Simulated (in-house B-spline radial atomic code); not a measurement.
Ionisation energies along the 78-electron series, configuration [Xe] 4f14 5d10, as differences of self-consistent energies. Dirac energy differences include first-order Breit, QED and recoil terms. NIST's values go from ground level to ground level; the uncertainty of those that are theory runs from under 0.1 % in few-electron ions to several per cent in heavy many-electron ones. Computed with a radial B-spline atomic code at the basis-set limit: Dirac-Hartree-Fock, average of the configuration, finite nuclei.

| ion | configuration after | ionisation energy (eV) | IE/(q+1)² (eV) | Breit and QED recoil part (eV) | tabulated value (eV) | tabulated kind | computed minus tabulated (eV) |
| --- | --- | --- | --- | --- | --- | --- | --- |
| Au+ | [Xe] 4f14 5d9 | 19.2 | 4.7896 | 0.01149 | 20.203 | measured | -1.0 |
| Hg2+ | [Xe] 4f14 5d9 | ? | ? | ? | ? | measured | ? |
| Tl3+ | [Xe] 4f14 5d9 | 50.2 | 3.1374 | 0.0095284 | 51.14 | measured | -0.9 |
| Pb4+ | [Xe] 4f14 5d9 | 68.3 | 2.7337 | 0.0056697 | 68.8 | semi-empirical | -0.5 |
| Bi5+ | [Xe] 4f14 5d9 | 88.0 | 2.4458 | 0.00019301 | 88.4 | semi-empirical | -0.4 |
| Po6+ | [Xe] 4f14 5d9 | 109.2 | 2.2291 | -0.0067792 | 108 | tabulated theory | 1.2 |
| At7+ | [Xe] 4f14 5d9 | 131.8 | 2.0597 | -0.015192 | 130.1 | tabulated theory | 1.7 |
| Rn8+ | [Xe] 4f14 5d9 | 155.8 | 1.9232 | -0.025025 | 154 | tabulated theory | 1.8 |
| Fr9+ | [Xe] 4f14 5d9 | 181.1 | 1.8108 | -0.036228 | 179 | tabulated theory | 2.1 |
| Ra10+ | [Xe] 4f14 5d9 | 207.7 | 1.7163 | -0.048823 | 204.9 | tabulated theory | 2.8 |
| Ac11+ | [Xe] 4f14 5d9 | 235.6 | 1.6358 | -0.062816 | 233 | tabulated theory | 2.6 |
| Th12+ | [Xe] 4f14 5d9 | ? | ? | ? | ? | tabulated theory | ? |
| Pa13+ | [Xe] 4f14 5d9 | ? | ? | ? | ? | tabulated theory | ? |
| U14+ | [Xe] 4f14 5d9 | 326.7 | 1.4521 | -0.1134 | 323 | tabulated theory | 3.7 |
| Np15+ | [Xe] 4f14 5d9 | 359.6 | 1.4046 | -0.13319 | 355 | tabulated theory | 4.6 |
| Pu16+ | [Xe] 4f14 5d9 | 393.7 | 1.3621 | -0.15452 | 389 | tabulated theory | 4.7 |
| Am17+ | [Xe] 4f14 5d9 | 428.9 | 1.3239 | -0.17739 | 424 | tabulated theory | 4.9 |
| Cm18+ | [Xe] 4f14 5d9 | 465.4 | 1.2893 | -0.20181 | 460 | tabulated theory | 5.4 |
| Bk19+ | [Xe] 4f14 5d9 | 503.1 | 1.2577 | -0.22787 | 497 | tabulated theory | 6.1 |
| Cf20+ | [Xe] 4f14 5d9 | 542.0 | 1.2289 | -0.25557 | 536 | tabulated theory | 6.0 |
| Es21+ | [Xe] 4f14 5d9 | 582.0 | 1.2025 | -0.28496 | 576 | tabulated theory | 6.0 |

Task: Fill in the row of Hg2+.

Result: ionisation energy (eV): 33.7; IE/(q+1)² (eV): 3.7486; Breit and QED recoil part (eV): 0.01158; tabulated value (eV): 34.49; computed minus tabulated (eV): -0.8.

Task: Fill in the row of Th12+.

Result: ionisation energy (eV): 264.7; IE/(q+1)² (eV): 1.5663; Breit and QED recoil part (eV): -0.078236; tabulated value (eV): 262; computed minus tabulated (eV): 2.7.

Task: Fill in the row of Pa13+.

Result: ionisation energy (eV): 295.1; IE/(q+1)² (eV): 1.5056; Breit and QED recoil part (eV): -0.09508; tabulated value (eV): 292; computed minus tabulated (eV): 3.1.

Where a p, d or f electron is removed, the computed value is a mean over both j, so part of the spin-orbit splitting enters the gap to the tabulated one, beside averaging over terms, missing correlation and the tabulated value's own uncertainty.

Run times: 42 timed runs behind this took 0.79 to 2.8 s of wall time each (median 1.4 s), on one thread (processor not recorded).
